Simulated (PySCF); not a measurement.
Does the structure fit the spectrum?

A compound C₆H₈O₂Si gives the data below (simulated from a calculation) and was assigned the structure `C#CCC(=O)O[SiH2]C=C`.

13C{1H} NMR (computed): δ 189.2 (C), 156.3 (CH), 95.9 (CH2), 86.8 (C), 86.8 (CH), 41.0 (CH2).

1H NMR (600 MHz, computed): δ 6.70 (m, 1H), 5.15 (t, 2H), 4.49 (m, 1H), 4.40 (m, 1H), 2.79 (s, 1H), 2.50 (t, 2H).

[PySCF 2.14.0 with density-fitted response routines: PBE0/pcSseg-1 with gauge-including orbitals; coordinates at the GFN2-xTB level; averaged over atoms made equivalent by symmetry, fast rotation or ring inversion; isolated molecule; relativity neglected; a single conformation]

Shifts are taken against calculated references (same method and geometry level): 1H (31.72 ppm), 13C (186.93 ppm) vs TMS.

Question: Compare with the shifts computed for the proposed structure, pairing carbons in order of shift.

Answer: Numbering as in the mapped SMILES `[CH:1]#[C:2][CH2:3][C:4](=[O:5])[O:6][SiH2:7][CH:8]=[CH2:9]` (H(Xn): hydrogen on atom n).

```tsv
atom	computed for proposal	given list	difference
C4	174.1	189.2	-15.1
C9	143.1	156.3	-13.2
C8	140.9	95.9	+45.0
C2	81.9	86.8	-4.9
C1	78.7	86.8	-8.1
C3	30.3	41.0	-10.7
```

The rms difference is 20.9 ppm and the largest +45.0 ppm at C8 (alkene CH). The carbon types in order of shift don't match either: C, CH2, CH, C, CH, CH2 for the proposal against C, CH, CH2, C, CH, CH2 in the data. The proposal doesn't fit.

Question: Which isomer fits?

Answer: SMILES O=C(C#C)C[SiH2]OC=C.

1. Carbon types of the structure: 2 × C, 2 × CH, 2 × CH2, leaving 2 H on heteroatoms.
2. δC 156.3: alkene carbon bearing oxygen; an sp2 carbon further deshielded by the attached heteroatom.
3. δC 95.9: β carbon of an enol-ether or enamine type C=C; the O or N lone pair pushes π density onto this β carbon and shields it.
4. δC 86.8: alkyne carbon; sp carbons lie upfield of alkene carbons because the cylindrical π system leaves one tensor component strongly shielded.
5. δC 86.8: terminal alkyne carbon; the triple bond shields along its axis, which puts it between sp3 and sp2 carbons.

The data come from this structure; uniqueness wasn't tested.

Shifts are as computed. Against solution values, carbons near 30 ppm lie about +3 ppm off and those near 130 ppm about +5 ppm. Of 1211 compounds with measured shifts, 218 miss one by over three times the rms of a fit or turn the order of signals round; such compounds aren't used in these exercises. No couplings were computed; multiplicities are counted from neighbouring protons, with m where these are inequivalent, close in shift, in a saturated or five-membered ring or joined by F or P, and br s for small geminal =CH2 splittings.

Of two timed runs behind this (PBE0/pcSseg-1 NMR shielding; inputs of 17 atoms), the shorter took 61 s of wall time and the longer 84 s, on one thread of Arm Neoverse N1 (where recorded). Some hosts were shared, so the times are rough.
